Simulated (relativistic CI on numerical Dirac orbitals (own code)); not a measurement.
## Slater and spin-orbit integrals, Mc XV

Computed by Dirac-Coulomb-Breit CI, KLI orbitals optimised for each configuration, model QED (radiative potential, 1s self-energy scaled to tabulated hydrogen-like ionisation energies up to Z = 110 and extrapolated), unscaled Slater integrals (own radial code, finite nucleus).

Slater integrals F^k, G^k are unscaled and averaged over j, outside the closed core [Xe] 4f14 5d10; ζ comes from projecting the Hamiltonian with its Breit term on Σ l·s of the shell.

- 5f¹⁴6s²6p⁶6d: ζ(6d) = 23645 cm⁻¹; <r>(6d) = 1.205, <r^2>(6d) = 1.613 (bohr units).
- 5f¹⁴6s²6p⁶6f: ζ(6f) = 2719.4 cm⁻¹; <r>(6f) = 1.52, <r^2>(6f) = 2.581 (bohr units).
- 5f¹⁴6s²6p⁵6d²: ζ(6p) = 361040, F^2(6d,6d) = 90005, F^4(6d,6d) = 62519, F^2(6p,6d) = 92116, G^1(6p,6d) = 102520, G^3(6p,6d) = 66620, ζ(6d) = 24295 cm⁻¹; <r>(6p) = 0.9939, <r^2>(6p) = 1.103, <r>(6d) = 1.202, <r^2>(6d) = 1.605 (bohr units).

(1) Give the Racah parameters of the d shell in 5f¹⁴6s²6p⁵6d².

Averages of the first 10 configurations, taken without configuration mixing, which lowers the lowest level and can move excited configurations by several eV; other configurations of the list can lie among them:

```json
{"Configuration": "5f¹⁴6s²6p⁶6d", "Parity": "even", "States": "10", "Average energy above the lowest level (eV)": "5.0"}
{"Configuration": "5f¹⁴6s²6p⁶7s", "Parity": "even", "States": "2", "Average energy above the lowest level (eV)": "33.4"}
{"Configuration": "5f¹⁴6s²6p⁶6f", "Parity": "odd", "States": "14", "Average energy above the lowest level (eV)": "75.4"}
{"Configuration": "5f¹⁴6s²6p⁵6d²", "Parity": "odd", "States": "270", "Average energy above the lowest level (eV)": "92.7"}
{"Configuration": "5f¹⁴6s²6p⁶7p", "Parity": "odd", "States": "6", "Average energy above the lowest level (eV)": "66.6"}
{"Configuration": "5f¹⁴6s²6p⁶5g", "Parity": "even", "States": "18", "Average energy above the lowest level (eV)": "84.1"}
{"Configuration": "5f¹⁴6s²6p⁶6g", "Parity": "even", "States": "18", "Average energy above the lowest level (eV)": "132.3"}
{"Configuration": "5f¹⁴6s²6p⁵6d6f", "Parity": "even", "States": "840", "Average energy above the lowest level (eV)": "162.8"}
{"Configuration": "5f¹⁴6s²6p⁶7d", "Parity": "even", "States": "10", "Average energy above the lowest level (eV)": "101.5"}
{"Configuration": "5f¹⁴6s6p⁶6d²", "Parity": "even", "States": "90", "Average energy above the lowest level (eV)": "187.4"}
```

Results:

(1) B = F²/49 − 5F⁴/441 = 1128 cm⁻¹ and C = 35F⁴/441 = 4962 cm⁻¹.

Time and hardware: the run behind this took 2.1 s on one thread of Intel Xeon Platinum 8375C (Ice Lake). The host was shared, so the time is rough.
